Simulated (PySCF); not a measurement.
# Identify the compound

The spectra below were simulated for a compound C$_{5}$H$_{10}$FNSi$_{2}$.

$^{1}$H NMR (400 MHz, computed): δ 4.70 (m, 1H), 4.45 (m, 1H), 4.37 (m, 1H), 4.31 (m, 1H), 2.97 (m, 1H), 1.86 (m, 1H), 1.37 (m, 1H), 0.84 (m, 1H), 0.35 (m, 1H), -0.11 (m, 1H).

$^{13}$C{$^{1}$H} NMR (computed): δ 124.1 (C), 81.8 (C), 37.3 (CH2), 6.7 (CH2), -12.5 (CH2).

Theory: geometry from GFN2-xTB, shieldings: GIAO PBE0/pcSseg-1, in PySCF 2.14.0 with density-fitted response routines (no relativistic terms, single conformer, gas phase).

δ = σ(ref) − σ, references computed at the same level: $^{1}$H and $^{13}$C against TMS.

**Question.** Choose the structure that fits.
A. C[C@H]([SiH3])[SiH2]/C(C#N)=C\F
B. N#C[C@]1(F)CC[SiH2]C[SiH2]1
C. N#CC1(F)[SiH2]CCC[SiH2]1

**Answer.** B. 

Rings plus π bonds: 3 (1 ring in the answer). 5 carbon signals for 5 carbons: no two carbons are equivalent. Carbon types of the structure: 2 × C, 3 × CH2, leaving 4 H on heteroatoms. δC 124.1: nitrile carbon; this is the usual window of a C≡N carbon, which has no attached hydrogen. δC 81.8: fully substituted sp3 carbon bonded to F and Si, α to a nitrile; deshielded by the electronegative neighbour. δC 6.7: sp3 CH2 bonded to Si; an electropositive neighbour leaves it electron-rich and shielded. δC -12.5: sp3 CH2 bonded to 2 Si; an electropositive neighbour leaves it electron-rich and shielded. δH 0.35, -0.11: hydrogen on an sp3 CH2 bonded to 2 Si; an electropositive neighbour shields it, as in TMS itself.

The others: C[C@H]([SiH3])[SiH2]/C(C#N)=C\F would give 6 signals for carbon-bound and other non-exchanging H, not 10; N#CC1(F)[SiH2]CCC[SiH2]1 would give 4 carbon signals, not 5.

Splittings by $^{19}$F in the carbon and heteronuclear signals aren't shown, as no couplings were computed. Shifts are as computed. Against solution values, carbons near 30 ppm lie about +3 ppm off and those near 130 ppm about +5 ppm. Of 1211 compounds with measured shifts, 218 miss one by over three times the rms of a fit or turn the order of signals round; such compounds aren't used in these exercises. No couplings were computed; multiplicities are counted from neighbouring protons, with m where these are inequivalent, close in shift, in a saturated or five-membered ring or joined by F or P, and br s for small geminal =CH2 splittings.

Time and hardware: 3 timed runs behind this (PBE0/pcSseg-1 NMR shielding; inputs of 19 atoms) took 28 s to 2.3 min of wall time each, on one thread of AMD EPYC 9R45 or Intel Xeon at 2.5 GHz. The hosts were shared, so the times are rough.
